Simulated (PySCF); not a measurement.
A series of related molecules.

All values: PBE0/pcSseg-1 (PySCF) at GFN2-xTB geometries, gas phase, one conformer each.

**Question.** Rank by the highest Hirshfeld charge on any atom, lowest value first.
A. `CO[C@@H]1[SiH2][C@]1(F)C(F)F`
B. `FC(F)[C@@]1(F)[SiH2][C@H]1N[SiH3]`
C. `N([C@@H]1[SiH2][C@@]1(F)C(F)F)C`
D. `FC(F)[C@@]1(F)C[SiH2]1`

**Answer.** A (+0.292 e), C (+0.302 e), D (+0.318 e), B (+0.354 e).

**Question.** Rank by dipole moment, highest first.
A. `[F:1][CH:2]([F:3])[C@@:4]1([F:5])[SiH2:6][C@H:7]1[Cl:8]` with F1–C2–C4–F5 -55°
B. `[CH3:1][CH2:2][O:3][C@@H:4]1[SiH2:5][C@@:6]1([F:7])[CH:8]([F:9])[F:10]` with C1–C2–O3–C4 180°, C2–O3–C4–Si5 155°, Si5–C6–C8–F9 -63°
C. `[NH2:1][CH2:2][C@@H:3]1[SiH2:4][C@@:5]1([F:6])[CH:7]([F:8])[F:9]` with H–N1–C2–C3 -64° and 178°, N1–C2–C3–Si4 -59°, Si4–C5–C7–F8 -58°
D. `[CH3:1][NH:2][C@@H:3]1[SiH2:4][C@@:5]1([F:6])[CH:7]([F:8])[F:9]` with C1–N2–C3–Si4 154°, Si4–C5–C7–F8 -67°
E. `[F:1][CH:2]([F:3])[C@@:4]1([F:5])[SiH2:6][C@@H:7]1[S:8][SiH3:9]` with F1–C2–C4–F5 -83°, Si6–C7–S8–Si9 -151°
F. `[F:1][CH:2]([F:3])[C@@:4]1([F:5])[CH2:6][SiH2:7]1` with F1–C2–C4–F5 85°

**Answer.** C (2.79 D), D (2.57 D), A (2.27 D), F (1.98 D), B (1.38 D), E (0.84 D).

**Question.** Rank by the highest IAO charge on any atom, highest value first.
A. `CO[C@@H]1[SiH2][C@]1(F)C(F)F`
B. `FC(F)[C@@]1(F)[SiH2][C@H]1C[SiH3]`
C. `FC(F)[C@@]1(F)[SiH2][C@@H]1S[SiH3]`
D. `FC(F)[C@@]1(F)[SiH2][C@H]1N[SiH3]`
E. `FC(F)[C@@]1(F)C[SiH2]1`

**Answer.** D (+0.760 e), C (+0.658 e), E (+0.639 e), B (+0.618 e), A (+0.577 e).

All values together:

```json
{"SMILES": "FC(F)[C@@]1(F)C[SiH2]1", "change": "parent", "formula": "C3H5F3Si", "μ (D)": "1.98", "HOMO (eV)": "-7.44", "LUMO (eV)": "-0.29", "lowest IAO charge (e)": "-0.542 (C)", "highest IAO charge (e)": "+0.639 (Si)", "lowest Hirshfeld charge (e)": "-0.179 (C)", "highest Hirshfeld charge (e)": "+0.318 (Si)"}
{"SMILES": "CCO[C@@H]1[SiH2][C@@]1(F)C(F)F", "change": "H on C replaced by OC2H5", "formula": "C5H9F3OSi", "μ (D)": "1.38", "HOMO (eV)": "-7.24", "LUMO (eV)": "-0.27", "lowest IAO charge (e)": "-0.423 (C)", "highest IAO charge (e)": "+0.642 (Si)", "lowest Hirshfeld charge (e)": "-0.133 (O)", "highest Hirshfeld charge (e)": "+0.312 (Si)"}
{"SMILES": "FC(F)[C@@]1(F)[SiH2][C@H]1Cl", "change": "H on C replaced by Cl", "formula": "C3H4ClF3Si", "μ (D)": "2.27", "HOMO (eV)": "-7.64", "LUMO (eV)": "-0.86", "lowest IAO charge (e)": "-0.387 (C)", "highest IAO charge (e)": "+0.656 (Si)", "lowest Hirshfeld charge (e)": "-0.109 (C)", "highest Hirshfeld charge (e)": "+0.327 (Si)"}
{"SMILES": "FC(F)[C@@]1(F)[SiH2][C@@H]1N([SiH3])[SiH3]", "change": "H on C replaced by N(SiH3)2", "formula": "C3H10F3NSi3", "μ (D)": "1.61", "HOMO (eV)": "-6.63", "LUMO (eV)": "-0.47", "lowest IAO charge (e)": "-0.762 (N)", "highest IAO charge (e)": "+0.754 (Si)", "lowest Hirshfeld charge (e)": "-0.259 (N)", "highest Hirshfeld charge (e)": "+0.345 (Si)"}
{"SMILES": "CO[C@@H]1[SiH2][C@]1(F)C(F)F", "change": "H on C replaced by OCH3", "formula": "C4H7F3OSi", "μ (D)": "3.48", "HOMO (eV)": "-7.01", "LUMO (eV)": "-0.32", "lowest IAO charge (e)": "-0.367 (O)", "highest IAO charge (e)": "+0.577 (Si)", "lowest Hirshfeld charge (e)": "-0.130 (O)", "highest Hirshfeld charge (e)": "+0.292 (Si)"}
{"SMILES": "NC[C@@H]1[SiH2][C@@]1(F)C(F)F", "change": "H on C replaced by CH2NH2", "formula": "C4H8F3NSi", "μ (D)": "2.79", "HOMO (eV)": "-7.06", "LUMO (eV)": "-0.02", "lowest IAO charge (e)": "-0.575 (N)", "highest IAO charge (e)": "+0.636 (Si)", "lowest Hirshfeld charge (e)": "-0.237 (N)", "highest Hirshfeld charge (e)": "+0.309 (Si)"}
{"SMILES": "C/N=C/[C@@H]1[SiH2][C@@]1(F)C(F)F", "change": "H on C replaced by CH=NMe", "formula": "C5H8F3NSi", "μ (D)": "1.72", "HOMO (eV)": "-7.19", "LUMO (eV)": "-0.71", "lowest IAO charge (e)": "-0.401 (C)", "highest IAO charge (e)": "+0.660 (Si)", "lowest Hirshfeld charge (e)": "-0.136 (C)", "highest Hirshfeld charge (e)": "+0.309 (Si)"}
{"SMILES": "FC(F)[C@@]1(F)[SiH2][C@@H]1S[SiH3]", "change": "H on C replaced by SSiH3", "formula": "C3H7F3SSi2", "μ (D)": "0.84", "HOMO (eV)": "-6.99", "LUMO (eV)": "-0.62", "lowest IAO charge (e)": "-0.479 (C)", "highest IAO charge (e)": "+0.658 (Si)", "lowest Hirshfeld charge (e)": "-0.142 (C)", "highest Hirshfeld charge (e)": "+0.322 (Si)"}
{"SMILES": "FC(F)[C@@]1(F)[SiH2][C@H]1N[SiH3]", "change": "H on C replaced by NHSiH3", "formula": "C3H8F3NSi2", "μ (D)": "1.87", "HOMO (eV)": "-6.22", "LUMO (eV)": "-0.38", "lowest IAO charge (e)": "-0.652 (N)", "highest IAO charge (e)": "+0.760 (Si)", "lowest Hirshfeld charge (e)": "-0.238 (N)", "highest Hirshfeld charge (e)": "+0.354 (Si)"}
{"SMILES": "FC(F)[C@@]1(F)[SiH2][C@H]1C[SiH3]", "change": "H on C replaced by CH2SiH3", "formula": "C4H9F3Si2", "μ (D)": "2.11", "HOMO (eV)": "-7.36", "LUMO (eV)": "-0.32", "lowest IAO charge (e)": "-0.532 (C)", "highest IAO charge (e)": "+0.618 (Si)", "lowest Hirshfeld charge (e)": "-0.161 (C)", "highest Hirshfeld charge (e)": "+0.317 (Si)"}
{"SMILES": "CN[C@@H]1[SiH2][C@@]1(F)C(F)F", "change": "H on C replaced by NHCH3", "formula": "C4H8F3NSi", "μ (D)": "2.57", "HOMO (eV)": "-6.54", "LUMO (eV)": "-0.25", "lowest IAO charge (e)": "-0.397 (N)", "highest IAO charge (e)": "+0.625 (Si)", "lowest Hirshfeld charge (e)": "-0.164 (N)", "highest Hirshfeld charge (e)": "+0.302 (Si)"}
```

Conformers: `[F:1][CH:2]([F:3])[C@@:4]1([F:5])[CH2:6][SiH2:7]1` with F1–C2–C4–F5 85°; `[CH3:1][CH2:2][O:3][C@@H:4]1[SiH2:5][C@@:6]1([F:7])[CH:8]([F:9])[F:10]` with C1–C2–O3–C4 180°, C2–O3–C4–Si5 155°, Si5–C6–C8–F9 -63°; `[F:1][CH:2]([F:3])[C@@:4]1([F:5])[SiH2:6][C@H:7]1[Cl:8]` with F1–C2–C4–F5 -55°; `[F:1][CH:2]([F:3])[C@@:4]1([F:5])[SiH2:6][C@@H:7]1[N:8]([SiH3:9])[SiH3:10]` with F1–C2–C4–F5 -144°, Si6–C7–N8–Si9 68°; `[CH3:1][O:2][C@@H:3]1[SiH2:4][C@:5]1([F:6])[CH:7]([F:8])[F:9]` with C1–O2–C3–Si4 -81°, Si4–C5–C7–F8 -20°; `[NH2:1][CH2:2][C@@H:3]1[SiH2:4][C@@:5]1([F:6])[CH:7]([F:8])[F:9]` with H–N1–C2–C3 -64° and 178°, N1–C2–C3–Si4 -59°, Si4–C5–C7–F8 -58°; `[CH3:1]/[N:2]=[CH:3]/[C@@H:4]1[SiH2:5][C@@:6]1([F:7])[CH:8]([F:9])[F:10]` with N2–C3–C4–Si5 13°, Si5–C6–C8–F9 -1°; `[F:1][CH:2]([F:3])[C@@:4]1([F:5])[SiH2:6][C@@H:7]1[S:8][SiH3:9]` with F1–C2–C4–F5 -83°, Si6–C7–S8–Si9 -151°; `[F:1][CH:2]([F:3])[C@@:4]1([F:5])[SiH2:6][C@H:7]1[NH:8][SiH3:9]` with F1–C2–C4–F5 -157°, Si6–C7–N8–Si9 -129°; `[F:1][CH:2]([F:3])[C@@:4]1([F:5])[SiH2:6][C@H:7]1[CH2:8][SiH3:9]` with F1–C2–C4–F5 -175°, Si6–C7–C8–Si9 -89°; `[CH3:1][NH:2][C@@H:3]1[SiH2:4][C@@:5]1([F:6])[CH:7]([F:8])[F:9]` with C1–N2–C3–Si4 154°, Si4–C5–C7–F8 -67°.

**Question.** Give the shifts from the parent, `FC(F)[C@@]1(F)C[SiH2]1`.

**Answer.** 
| SMILES | change in μ (D) | change in HOMO (eV) | change in LUMO (eV) |
| --- | --- | --- | --- |
| CCO[C@@H]1[SiH2][C@@]1(F)C(F)F | -0.60 | +0.20 | +0.02 |
| FC(F)[C@@]1(F)[SiH2][C@H]1Cl | +0.29 | -0.20 | -0.57 |
| FC(F)[C@@]1(F)[SiH2][C@@H]1N([SiH3])[SiH3] | -0.37 | +0.81 | -0.18 |
| CO[C@@H]1[SiH2][C@]1(F)C(F)F | +1.50 | +0.43 | -0.03 |
| NC[C@@H]1[SiH2][C@@]1(F)C(F)F | +0.81 | +0.38 | +0.27 |
| C/N=C/[C@@H]1[SiH2][C@@]1(F)C(F)F | -0.26 | +0.25 | -0.42 |
| FC(F)[C@@]1(F)[SiH2][C@@H]1S[SiH3] | -1.14 | +0.45 | -0.33 |
| FC(F)[C@@]1(F)[SiH2][C@H]1N[SiH3] | -0.11 | +1.22 | -0.09 |
| FC(F)[C@@]1(F)[SiH2][C@H]1C[SiH3] | +0.13 | +0.08 | -0.03 |
| CN[C@@H]1[SiH2][C@@]1(F)C(F)F | +0.59 | +0.90 | +0.04 |

Timing: 11 timed runs behind this (PBE0/pcSseg-1 NMR shielding; inputs of 12 to 20 atoms) took 37 s to 2.2 min of wall time each (median 77 s), on one thread of Arm Neoverse N1. The hosts were shared, so the times are rough.
